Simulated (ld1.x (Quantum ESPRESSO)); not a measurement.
# Cutoff test, Fr, RRKJ

ld1.x (Quantum ESPRESSO) 7.5 input, shortened:

```
&input
   title='Fr', zed=87., rel=1, dft='PZ', iswitch=3,
   config='[Rn] 6d0 7s0.5 7p0.5'
 /
 &inputp
   pseudotype=2, tm=.false., rho0=0.02, lloc=2,
   nlcc=.false.
 /
3
6S  1  0   2.00   0.00  2.05  2.05  0.0
6P  2  1   6.00   0.00  5.04  5.04  0.0
6D  3  2   0.00   0.00  4.20  4.20  0.0
 &test
   configts(1)='6s2 6p6 6d0 7s0.5 7p0.5'
 /
```

Occupied shells without a wave of their own: 7p, 7s. They enter only through the test configuration that unscreens the potential.

The pseudo-atom Hamiltonian at the reference potential is diagonalised in spherical Bessel functions j_l(qr) that vanish at 20 bohr, with q² up to the cutoff. All-electron valence levels (Ry): 6s -2.1657, 7s -0.2024, 6p -0.9619, 7p -0.0755, 6d -0.0554.

Task: How do the lowest levels (Ry) of each channel move with the cutoff, and are there ghosts?

Result:

```csv
cutoff (Ry),s #1,s #2,p #1,p #2,p #3,d #1,d #2,f #1,f #2,Σ f·Δε (mRy)
8,-2.0209,-0.2143,-0.9619,-0.0723,0.0408,-0.0551,0.0339,0.0533,0.1661,290.9
12,-2.1116,-0.2157,-0.9619,-0.0723,0.0408,-0.0551,0.0339,0.0533,0.1661,108.8
21,-2.1286,-0.2160,-0.9619,-0.0723,0.0408,-0.0551,0.0339,0.0533,0.1661,74.6
30,-2.1500,-0.2162,-0.9619,-0.0723,0.0408,-0.0551,0.0339,0.0533,0.1661,31.7
45,-2.1655,-0.2164,-0.9619,-0.0723,0.0408,-0.0551,0.0339,0.0533,0.1661,0.6
55,-2.1656,-0.2164,-0.9619,-0.0723,0.0408,-0.0551,0.0339,0.0533,0.1661,0.3
400,-2.1658,-0.2164,-0.9619,-0.0723,0.0408,-0.0551,0.0339,0.0533,0.1661,0.0
```

Result: no extra level below or beside the all-electron valence levels (s, p, d, f tested); 10 mRy is reached at 40 Ry and 1 mRy at 45 Ry.

Its largest configuration-test error is +427 meV.

Run time: the calculation behind this took 2.7 s of wall time on one thread (processor not recorded).
